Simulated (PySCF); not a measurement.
# Relative stability

Two relaxed structures of CH$_{3}$BOS, singlet (PBE0-D4/def2-TZVP; forces vanish, vibrations not checked).

A:

```json
{"atom": "B1", "x (Å)": "-0.2753", "y (Å)": "1.1156", "z (Å)": "0.7911"}
{"atom": "O2", "x (Å)": "1.1726", "y (Å)": "-1.3968", "z (Å)": "-0.0898"}
{"atom": "C3", "x (Å)": "0.2639", "y (Å)": "-1.1381", "z (Å)": "-0.8087"}
{"atom": "S4", "x (Å)": "-0.8713", "y (Å)": "0.2621", "z (Å)": "-0.6474"}
{"atom": "H5", "x (Å)": "0.6712", "y (Å)": "0.7077", "z (Å)": "1.3805"}
{"atom": "H6", "x (Å)": "-0.8827", "y (Å)": "2.0926", "z (Å)": "1.0975"}
{"atom": "H7", "x (Å)": "-0.0046", "y (Å)": "-1.7456", "z (Å)": "-1.6920"}
```

B:

B1  (-0.152, 1.034, 0.600)
O2  (-0.612, 0.163, -0.350)
C3  (0.000, -0.975, -0.716)
S4  (0.813, -1.969, 0.244)
H5  (0.972, 0.947, 0.986)
H6  (-0.923, 1.876, 0.939)
H7  (-0.166, -1.169, -1.776)
(Å)

Program: PySCF 2.14 with density fitting (its default auxiliary sets; JK sets also for MP2 and CCSD(T)). Basis: def2-TZVPP. Cores are frozen in the correlated methods. B3LYP uses VWN-RPA correlation.

(1) Which structure is lower at CCSD(T), and by how much? (Judge from chemistry; the value comes from the calculation.)

(2) Do the other methods give the same order? (A judgement: the text doesn't fix the answer.)

No T1 diagnostic of these runs exceeds 0.019. The restricted Hartree–Fock reference is unstable towards an unrestricted one at one or more of these structures.

Results:

(1) The calculation gives: B, by 3.55 kcal/mol (electronic energy, against the other). By their contacts, A is CH₃BOS ([BH2][S][CH][O]) and B is CH₃BOS ([BH2][O][CH][S]).

(2) By the calculation: Not all: PBE-D4 gives the other order.

| method | E(B) − E(A) (kcal/mol) |
| --- | --- |
| PBE-D4 | 0.36 |
| r2SCAN-D4 | -0.69 |
| PBE0-D4 | -0.94 |
| B3LYP-D4 | -2.63 |
| wB97M-V | -3.06 |
| HF | -4.08 |
| MP2 | -3.73 |
| CCSD | -3.68 |
| CCSD(T) | -3.55 |

Labels in which every atom is bracketed show which atoms are joined, not bond orders.

For scale, one of the runs: CCSD(T)/def2-TZVPP, 177 basis functions, launched by `OMP_NUM_THREADS=2 python run.py`. The run took 2.4 min on 2 CPU threads of an INTEL XEON PLATINUM 8581C (shared host), with 1.7 GiB of host memory at its peak.

Hardware for the timed run behind this: 2 threads of Intel Xeon Platinum 8581C. The machine was shared with other jobs.
